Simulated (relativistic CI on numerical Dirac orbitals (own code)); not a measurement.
# Sensitivity of the levels of Fl IV to α and to the nuclear radius

Method of calculation: Dirac-Coulomb-Breit CI, orbitals from a KLI potential per configuration, valence Slater integrals scaled by 0.85, P86 correlation energy added to each configuration, derivatives by finite differences, QED left out (own radial code, finite nucleus).

Configuration list (outside the closed core [Rn] 5f14): 6d10 7s, 6d9 7s2, 6d10 7p, 6d10 7d, 6d8 7s2 7p, 6d8 7s 7p2, 6d9 7s 7p, 6d9 7s 6f. Levels of other configurations are missing.

With x = (α/α₀)² − 1 an excitation energy changes as ω = ω₀ + qx; K = 2q/ω₀ is the relative enhancement. Terms are leading LS components, so labels can repeat. The field-shift factor is F = δν/δ⟨r²⟩ for the transition from the lowest level.

Lowest level 6d10 7s 2S_1/2.

| Level | ω₀ (cm⁻¹) | q (cm⁻¹) | F (GHz/fm²) |
| --- | --- | --- | --- |
| 6d9 7s2 2D_5/2 | 21590.1 | -239900 | 1860 |
| 6d9 7s2 2D_3/2 | 54022.5 | -218000 | 1950 |
| 6d10 7p 2P°_1/2 | 82314.8 | 33150 | -1170 |
| 6d9 7s 7p 4P°_5/2 | 91257.5 | -185700 | 487 |
| 6d9 7s 7p 4F°_7/2 | 100531.4 | -182700 | 504 |
| 6d9 7s 7p 2P°_3/2 | 101664.0 | -198800 | 616 |
| 6d9 7s 7p 2F°_5/2 | 102531.6 | -189000 | 556 |
| 6d8 7s2 7p 4D°_7/2 | 117433.7 | -428000 | 2350 |
| 6d8 7s2 7p 2G°_9/2 | 122161.3 | -431800 | 2390 |
| 6d9 7s 7p 4F°_3/2 | 122470.3 | -294000 | 1460 |
| 6d8 7s2 7p 2F°_5/2 | 125943.5 | -352100 | 1860 |
| 6d9 7s 7p 4F°_3/2 | 126887.1 | -229200 | 1010 |
| 6d9 7s 7p 4D°_1/2 | 138336.9 | -246300 | 1190 |

Correlation outside the listed configurations is missing or only estimated: errors of thousands of cm⁻¹ between configurations and terms are usual at this charge. Rates and lifetimes follow the computed energies and can be off by large factors. The fine structure of a lone outer electron comes out too small, for d and f at times inverted, and misplaced configurations move strength between like terms.

**Question.** Which transition from the lowest level has the largest |K|?

**Answer.** 6d9 7s2 2D_5/2 at 21590.1 cm⁻¹, K = -22.2.
